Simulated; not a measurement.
A set of 12 reactions (substitution), with CCSD(T)/CBS values in kJ/mol:

| reaction | ΔE |
| --- | --- |
| `CC(C)[O][GaH][OH]` + `CN[SiH2]Cl` → `CC(C)N(C)[SiH2]Cl` + `[OH][GaH][OH]` | -19.7 |
| `C=C[CH2][Al]([F])[F]` + `FC(F)(F)S` → `C=CSC(F)(F)F` + `[CH3][Al]([F])[F]` | -5.2 |
| `NC(O)O` + `[OH][GeH3]` → `OC(O)[O][GeH3]` + NH₃ | -8.6 |
| `NC[TeH]` + `BNC` → `BN(C)CN` + H₂Te | 8.4 |
| `COCC(=N)O` + `C=N` → `C=NC(=N)O` + `COC` | 10.0 |
| `[CH3][GeH2][Br]` + `FB(F)[SeH]` → `C[Se]B(F)F` + `[GeH3][Br]` | 42.8 |
| `C[SiH]1C=C1` + `CC(N)F` → `CNC(C)F` + `C1=C[SiH2]1` | 74.7 |
| `CC1=C(F)C1C` + `NBCl` → `CNBCl` + `CC1C=C1F` | 51.4 |
| `BC([SiH3])OC` + `BN[SiH2]F` → `BN(C)[SiH2]F` + `BC(O)[SiH3]` | -8.6 |
| `CS[Si](F)(F)Cl` + `COCN` → `CNCOC` + `F[Si](F)(S)Cl` | 20.5 |
| `CCC(C)CC(C)C` + `O[SiH2]S` → `CO[SiH2]S` + `CC(C)CC(C)C` | 60.3 |
| `[SiH3]/N=[CH]\[GeH3]` + `C=N` → `C=N/C=N/[SiH3]` + GeH₄ | -22.8 |

Calculated with an electronic-structure code (gas phase, PBE0-D4/def2-TZVP geometries, no zero-point term in ΔE). CCSD(T)/CBS adds triple-zeta CCSD(T) − MP2 to the extrapolated MP2 energy (def2 sets, frozen cores). This one scheme is used for every species. Double bonds are as drawn, so ΔE can hold a change between cis and trans. Functionals use def2-TZVPP. B3LYP here is the variant with VWN-RPA as its local correlation; programs differ in this. Elements past krypton have def2 core potentials. For Br, Ga, Ge, Se, Te outer-core shells are correlated without core-valence functions, which leaves a few kJ/mol of doubt a bond. Scalar relativity is left out up to krypton. Each species was taken in one conformer, which may not be the lowest.

Question: Give the mean, mean absolute and largest difference (level minus CCSD(T)/CBS, kJ/mol) for: r2SCAN-D4, PBE0-D4, B3LYP-D4, ωB97X-V, r2SCAN, PBE0, B3LYP, CCSD/def2-TZVPP, CCSD(T)/def2-TZVPP, MP2/def2-QZVPP, SCS-MP2/def2-QZVPP, HF/CBS(def2), MP2/CBS(def2), CCSD/CBS(def2). (Estimate.)

Answer: Computed: 
```tsv
level	mean	mean absolute	largest
r2SCAN-D4	-1.3	4.5	-13.0
PBE0-D4	-1.2	3.4	-10.4
B3LYP-D4	-2.4	4.3	-9.5
ωB97X-V	-2.3	3.7	-9.7
r2SCAN	-1.1	4.7	-13.2
PBE0	-0.7	4.4	-12.2
B3LYP	-1.7	5.8	14.7
CCSD/def2-TZVPP	-1.0	2.3	-7.5
CCSD(T)/def2-TZVPP	-1.3	2.0	-7.8
MP2/def2-QZVPP	0.4	2.8	-6.9
SCS-MP2/def2-QZVPP	-0.5	1.4	-3.3
HF/CBS(def2)	-2.7	7.5	20.1
MP2/CBS(def2)	1.0	3.4	-7.0
CCSD/CBS(def2)	0.3	0.8	2.4
```

The largest T1 diagnostic in the set is 0.015, for `C=NC(=N)O` (customary mark 0.02).

CCSD(T)/CBS is a level of theory with its own doubt, and the functionals carry their triple-zeta basis error, so these figures describe this set and don't rank the functionals.

Wall times of runs on species here (3 to 26 atoms): PBE0-D4/def2-TZVPP single point (47 runs), 0.25 to 13 s each on 2 to 6 threads, plus one NVIDIA H100 GPU for 4 of the runs; wB97X-V/def2-TZVPP single point (47 runs), 0.75 to 19 s each on 2 to 6 threads, plus one NVIDIA H100 GPU for 4 of the runs; CCSD(T)/def2-QZVPP single point (7 runs), 3 to 47 s each on 2 to 4 threads, plus one NVIDIA H100 GPU for 2 of the runs; PBE0-D4/def2-TZVP vibrational analysis (34 runs), 1.5 s to 4 min each on 2 to 4 threads, plus one NVIDIA H100 GPU for one of the runs. They ran on various AMD EPYC, Arm Neoverse and Intel Xeon processors (where recorded). Some hosts and some GPUs were shared, so the times are rough. The program was a development build.
